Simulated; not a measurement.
Program: an electronic-structure code. Geometries: PBE0-D4/def2-TZVP. ΔE: electronic, gas phase. CCSD(T)/CBS adds triple-zeta CCSD(T) − MP2 to the extrapolated MP2 energy (def2 sets, frozen cores). This one scheme is used for every species. Elements past krypton have def2 core potentials. For Te outer-core shells are correlated without core-valence functions, which leaves a few kJ/mol of doubt a bond. One conformer a species, not always the lowest.

Reaction (formal exchange of groups at a Te–C bond): `O=C(O)[TeH]` + `O[SiH3]` → `O[SiH2][TeH]` + `O=CO`

`O=C(O)[TeH]`:

Cartesian coordinates in Å:
```
O 0.159 -1.176 0.693
C 0.188 -0.221 -0.018
O 1.081 -0.024 -0.998
Te -1.139 1.448 0.032
H 1.673 -0.793 -1.004
H -1.961 0.765 1.294
```

`O[SiH3]`:

Cartesian coordinates in Å:
```
O 0.617 -0.781 0.807
Si -0.028 0.301 -0.254
H 0.034 -1.439 1.185
H -0.604 -0.377 -1.448
H 1.088 1.182 -0.666
H -1.107 1.113 0.375
```

`O[SiH2][TeH]`:

```xyz
7

O     1.468    0.814   -0.059
Si   -0.046    0.361   -0.509
Te   -0.619   -1.983    0.139
H     1.754    0.580    0.826
H    -1.090    1.228    0.093
H    -0.060    0.447   -1.985
H    -1.408   -1.446    1.493
```

`O=CO`:

```xyz
5

O     0.861    1.012    0.142
C     0.046    0.268   -0.316
O    -0.461   -0.797    0.309
H    -0.400    0.359   -1.317
H    -0.045   -0.842    1.183
```

```json
{"species": "`O=C(O)[TeH]`", "CCSD(T)/def2-SVP energy (Eh)": "-456.25201"}
{"species": "`O[SiH3]`", "CCSD(T)/def2-SVP energy (Eh)": "-366.33040"}
{"species": "`O[SiH2][TeH]`", "CCSD(T)/def2-SVP energy (Eh)": "-633.47182"}
{"species": "`O=CO`", "CCSD(T)/def2-SVP energy (Eh)": "-189.14382"}
```

(1) Work out ΔE.

(2) What do rigid-rotor, harmonic-oscillator terms from PBE0-D4/def2-TZVP frequencies (298.15 K, 1 bar) make of the CCSD(T)/CBS value? (Estimate.)

Largest T1 diagnostic among the species: 0.016.

Answers

(1) ΔE = (-633.47182) + (-189.14382) − (-456.25201) − (-366.33040) = -0.03323 Eh = -87.2 kJ/mol. CCSD(T)/CBS gives -88.7 kJ/mol.

(2) Computed: ΔZPE = +8.1 kJ/mol, ΔH = -80.1 kJ/mol, ΔS = 8 J/(mol·K), ΔG = -82.4 kJ/mol.

From BLYP to BHLYP (50 % exact exchange), in def2-TZVPP and without D4, ΔE moves by −15.6 kJ/mol. Leaving LDA and LC-ωPBE aside and taking each functional with its dispersion term where it has one, the values, not all of them listed here, spread over 20.1 kJ/mol, from PBE-QIDH to BLYP-D4. In def2-TZVPP, CCSD(T) changes the Hartree–Fock value by +12.1 kJ/mol (the triples alone add +3.2 kJ/mol) and MP2 changes it by +9.7 kJ/mol.

Wall-clock times of runs on species here (5 to 7 atoms): BLYP-D4/def2-TZVPP single point (4 runs), 0.9 to 2.2 s each; PBE0-D4/def2-TZVPP single point (4 runs), 1 to 2.8 s each; LC-wPBE/def2-TZVPP single point (3 runs), 1.4 to 2.5 s each; PBE0-D4/def2-TZVP relaxation (4 runs), 6 to 32 s each; CCSD(T)/def2-TZVPP single point (4 runs), 5.5 to 73 s each; PBE0-D4/def2-TZVP vibrational analysis (4 runs), 22 to 88 s each. They ran on 2 threads of various AMD EPYC, Arm Neoverse and Intel Xeon processors (where recorded). Some hosts were shared, so the times are rough. The program was a development build.
